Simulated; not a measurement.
CH2InNO. Charge 0, multiplicity 1. In takes the def2 core potential.

```json
{"atom": "C1", "x (Å)": "0.982", "y (Å)": "-0.132", "z (Å)": "0.449"}
{"atom": "N2", "x (Å)": "0.151", "y (Å)": "0.584", "z (Å)": "1.136"}
{"atom": "In3", "x (Å)": "-1.227", "y (Å)": "0.279", "z (Å)": "-0.360"}
{"atom": "O4", "x (Å)": "0.700", "y (Å)": "-0.678", "z (Å)": "-0.709"}
{"atom": "H5", "x (Å)": "1.994", "y (Å)": "-0.312", "z (Å)": "0.835"}
{"atom": "H6", "x (Å)": "-2.600", "y (Å)": "0.258", "z (Å)": "-1.351"}
```

(1) List the harmonic frequencies (cm⁻¹, unscaled) at PBE0-D4/def2-TZVP. (Estimate.)

(2) Is this a minimum?

(3) Give the ideal-gas thermochemistry at 298.15 K and 1 bar (rigid rotor, harmonic oscillator; point group Cs, symmetry number 1).

(4) Rotational constants (cm⁻¹)?

## Answers

(1) The program gave: 287, 305, 447, 478, 495, 865, 1017, 1229, 1270, 1527, 1877, 3059.

(2) Yes, all 12 modes are real.

(3) Zero-point energy 76.9 kJ/mol; H(298) − E = 91.3 kJ/mol; entropy 300.3 J/(mol·K), of which translation 172.1, rotation 105.7, vibration 22.6; G(298) − E = 1.8 kJ/mol.

(4) 0.4232, 0.1253, 0.0967.

Wall-clock times of runs on this molecule (6 atoms): PBE0-D4/def2-TZVP relaxation, 39 s; PBE0-D4/def2-TZVP vibrational analysis, 93 s. They ran on 2 threads of Arm Neoverse V1. The hosts were shared, and the program was a development build.
